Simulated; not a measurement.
Results of a calculation; reference values are marked as such.
Q: The mean radii <r> (bohr) of the occupied orbitals of an atom or ion are listed with their occupations. Level of theory: scalar-relativistic Kohn-Sham, PBE, spin-polarised, spherical densities, finite nucleus; Fermi nuclear charge, rms radius of each element as measured or else 0.836 A^(1/3) + 0.57 fm (a radial shooting solver on a logarithmic mesh with Libxc functionals).

| orbital | occ. | <r> |
|---|---|---|
| 1s up | 1 | 0.01366 |
| 1s down | 1 | 0.01366 |
| 2s up | 1 | 0.05733 |
| 2s down | 1 | 0.05733 |
| 2p up | 3 | 0.05340 |
| 2p down | 3 | 0.05340 |
| 3s up | 1 | 0.1479 |
| 3s down | 1 | 0.1479 |
| 3p up | 3 | 0.1521 |
| 3p down | 3 | 0.1521 |
| 3d up | 5 | 0.1383 |
| 3d down | 5 | 0.1383 |
| 4s up | 1 | 0.3201 |
| 4s down | 1 | 0.3201 |
| 4p up | 3 | 0.3446 |
| 4p down | 3 | 0.3446 |
| 4d up | 5 | 0.3575 |
| 4d down | 5 | 0.3575 |
| 4f up | 7 | 0.3535 |
| 4f down | 7 | 0.3535 |
| 5s up | 1 | 0.6624 |
| 5s down | 1 | 0.6621 |
| 5p up | 3 | 0.7403 |
| 5p down | 3 | 0.7394 |
| 5d up | 5 | 0.8477 |
| 5d down | 5 | 0.8457 |
| 6s up | 1 | 1.287 |

Name the element and its charge. Open shells, if any, are filled with parallel spins first.

A: Z = 92, uranium, charge +13: U13+ in [Xe] 4f14 5d10 6s1. The 1s radius gives Z: for a bare nucleus <r> = (2 gamma + 1)/(2Z) with gamma = sqrt(1 - (Z/c)^2), 0.01349 bohr for Z = 92, and screening makes it slightly larger (0.01366 here). The occupations add up to 79, and the charge is Z minus that.

Timing: the calculation behind this took 0.3 s on one thread (processor not recorded).
